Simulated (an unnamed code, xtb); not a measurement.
One start, two levels: C3H6Cl (intended: SMILES C[C](C)Cl), torsions set: C1-C2-C3-H8 = 60 deg, H5-C1-C2-C3 = 60 deg.

```xyz
10

C     -0.6398    -1.1513    -0.1084
C     -0.0413     0.1508    -0.4909
C      0.5332     1.1062     0.4886
Cl     0.4916     0.3064    -2.1156
H     -1.4944    -1.0279     0.5728
H     -0.9925    -1.6703    -0.9964
H      0.0936    -1.7763     0.4035
H      1.3571     0.6487     1.0406
H     -0.2084     1.4246     1.2323
H      0.9009     1.9890    -0.0263
```
Charge 0, spin multiplicity 2.

With GFN2-xTB (xtb 6.7.1) the first stationary point (minimum) lies 0.61 kcal/mol below the start; the intended bonds are there; point group Cs.

Question: What does PBE-D3(BJ)/def2-TZVP, unrestricted as run in the unnamed code give from the same start?

Answer: The same connectivity: the first stationary point (minimum) lies 1.45 kcal/mol below the start; the intended bonds are there; point group Cs.
Distances (Å): C1–C2 1.485, C1–H5 1.100, C1–H6 1.099, C1–H7 1.110, C2–C3 1.485, C2–Cl4 1.737, C3–H8 1.110, C3–H9 1.100, C3–H10 1.099; angles (°): C2–C1–H5 110.1, C2–C1–H6 111.6, C2–C1–H7 112.1, H5–C1–H6 108.7, H5–C1–H7 107.2, H6–C1–H7 107.0, C1–C2–C3 123.0, C1–C2–Cl4 116.1, C3–C2–Cl4 116.1, C2–C3–H8 112.1, C2–C3–H9 110.1, C2–C3–H10 111.6, H8–C3–H9 107.2, H8–C3–H10 107.0 (the first ones only). GFN2-xTB: This xTB method has no spin polarisation; the multiplicity only sets the occupations.
PBE-D3(BJ): <S²> = 0.75. Bonds are judged by distance (1.2 times the sum of covalent radii, 1.32 for bridging hydrogen, 1.5 where pieces are held stiffly; atoms across a flat four-ring of two O, N, S or halogen bridges, and doubly bridged s-block atoms, are not joined).
